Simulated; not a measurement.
Species: Cu V. Configuration: [Ne] 3s1 3p6 3d7 4s1 (not the ground configuration). Method: Dirac Kohn-Sham, B86b exchange with PBE correlation, spin-unpolarised, spherical densities, finite nucleus; open shells are shared between the two j in proportion to 2j + 1; Fermi nuclear charge, rms radius 3.8823 fm; computed with a radial shooting solver on a logarithmic mesh with Libxc functionals.

Unscreened Slater integrals over Kohn-Sham orbitals (cm^-1). Large and small components are both included. Empty in this configuration: 4p1/2.

F0(4s1/2,4s1/2): 106840
F0(4s1/2,3d5/2): 133870
G2(4s1/2,3d5/2): 14167
F0(4s1/2,3d3/2): 133940
G2(4s1/2,3d3/2): 14066
F0(4s1/2,3p3/2): 135080
G1(4s1/2,3p3/2): 10606
F0(4s1/2,4p1/2): 100980
G1(4s1/2,4p1/2): 68639
F0(3d5/2,3d5/2): 260860
F2(3d5/2,3d5/2): 124510
F4(3d5/2,3d5/2): 78253
F0(3d5/2,3d3/2): 261400
F2(3d5/2,3d3/2): 124740
G2(3d5/2,3d3/2): 124590
G4(3d5/2,3d3/2): 78300
F0(3d5/2,3p3/2): 267130
F2(3d5/2,3p3/2): 128630
G1(3d5/2,3p3/2): 156990
G3(3d5/2,3p3/2): 96859
F0(3d5/2,4p1/2): 122450
G3(3d5/2,4p1/2): 10397
F0(3d3/2,3d3/2): 261940
F2(3d3/2,3d3/2): 124970
F0(3d3/2,3p3/2): 267680
F2(3d3/2,3p3/2): 128820
G1(3d3/2,3p3/2): 157070
G3(3d3/2,3p3/2): 96921
F0(3d3/2,4p1/2): 122510
G1(3d3/2,4p1/2): 11202
F0(3p3/2,3p3/2): 275980
F2(3p3/2,3p3/2): 138650
F0(3p3/2,4p1/2): 123430
G2(3p3/2,4p1/2): 8791.5
F0(4p1/2,4p1/2): 96153

The calculation behind this took 0.13 s of wall time on one thread (processor not recorded).
